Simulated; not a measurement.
The geometry has D6h symmetry (within 0.05 Å) and had no frequency check at the DFT level, so a distortion to lower symmetry isn't ruled out.

**circumcoronene (charge 0, multiplicity 1)**

Method: PBE-D3(BJ)/def2-SVP.

The HOMO is -4.79 eV, the dipole moment is 0.00 D and the LUMO is -2.91 eV. The HOMO–LUMO gap is 1.89 eV and the vertical ionisation energy (Delta-SCF) is 6.11 eV. The vertical electron affinity (Delta-SCF) is 1.59 eV and the total energy is -2065.1283 Ha.

```xyz
72

C     -6.1854    -0.6876    -0.0011
C     -6.1854     0.6876    -0.0009
C     -4.9578     1.4390    -0.0007
C     -4.9336     2.8484    -0.0002
C     -3.7252     3.5740     0.0003
C     -3.6882     5.0129     0.0010
C     -2.4973     5.7005     0.0017
C     -1.2327     5.0131     0.0017
C      0.0000     5.6968     0.0026
C      1.2326     5.0131     0.0025
C      2.4972     5.7005     0.0035
C      3.6882     5.0129     0.0034
C      3.7251     3.5741     0.0024
C      4.9336     2.8484     0.0023
C      4.9578     1.4391     0.0014
C      6.1854     0.6876     0.0013
C      6.1854    -0.6876     0.0006
C      4.9578    -1.4390    -0.0002
C      4.9337    -2.8484    -0.0008
C      3.7252    -3.5740    -0.0013
C      3.6882    -5.0129    -0.0018
C      2.4973    -5.7005    -0.0020
C      1.2327    -5.0131    -0.0019
C      0.0000    -5.6968    -0.0020
C     -1.2326    -5.0131    -0.0018
C     -2.4972    -5.7005    -0.0017
C     -3.6881    -5.0129    -0.0015
C     -3.7251    -3.5741    -0.0014
C     -4.9336    -2.8484    -0.0013
C     -4.9578    -1.4390    -0.0012
C     -3.7141    -0.7151    -0.0011
C     -3.7141     0.7150    -0.0008
C     -2.4779     1.4306    -0.0004
C     -2.4763     2.8589     0.0002
C     -1.2378     3.5740     0.0008
C      0.0000     2.8612     0.0007
C      1.2378     3.5740     0.0016
C      2.4763     2.8590     0.0015
C      2.4779     1.4306     0.0006
C      3.7141     0.7151     0.0006
C      3.7141    -0.7150    -0.0002
C      2.4779    -1.4306    -0.0008
C      2.4763    -2.8589    -0.0013
C      1.2378    -3.5740    -0.0016
C      0.0000    -2.8612    -0.0015
C     -1.2378    -3.5740    -0.0016
C     -2.4763    -2.8590    -0.0015
C     -2.4779    -1.4306    -0.0013
C     -1.2364    -0.7139    -0.0010
C     -1.2364     0.7138    -0.0006
C      0.0000     1.4277     0.0000
C      1.2364     0.7139    -0.0001
C      1.2364    -0.7138    -0.0007
C      0.0000    -1.4277    -0.0011
H     -7.1365    -1.2423    -0.0012
H     -7.1365     1.2422    -0.0008
H     -5.8877     3.3992    -0.0001
H     -4.6441     5.5592     0.0010
H     -2.4925     6.8015     0.0023
H      0.0000     6.7985     0.0033
H      2.4925     6.8015     0.0043
H      4.6440     5.5593     0.0042
H      5.8877     3.3993     0.0029
H      7.1365     1.2423     0.0019
H      7.1365    -1.2422     0.0005
H      5.8877    -3.3992    -0.0008
H      4.6441    -5.5592    -0.0018
H      2.4925    -6.8015    -0.0023
H      0.0000    -6.7985    -0.0022
H     -2.4924    -6.8015    -0.0017
H     -4.6440    -5.5593    -0.0014
H     -5.8877    -3.3993    -0.0013
```
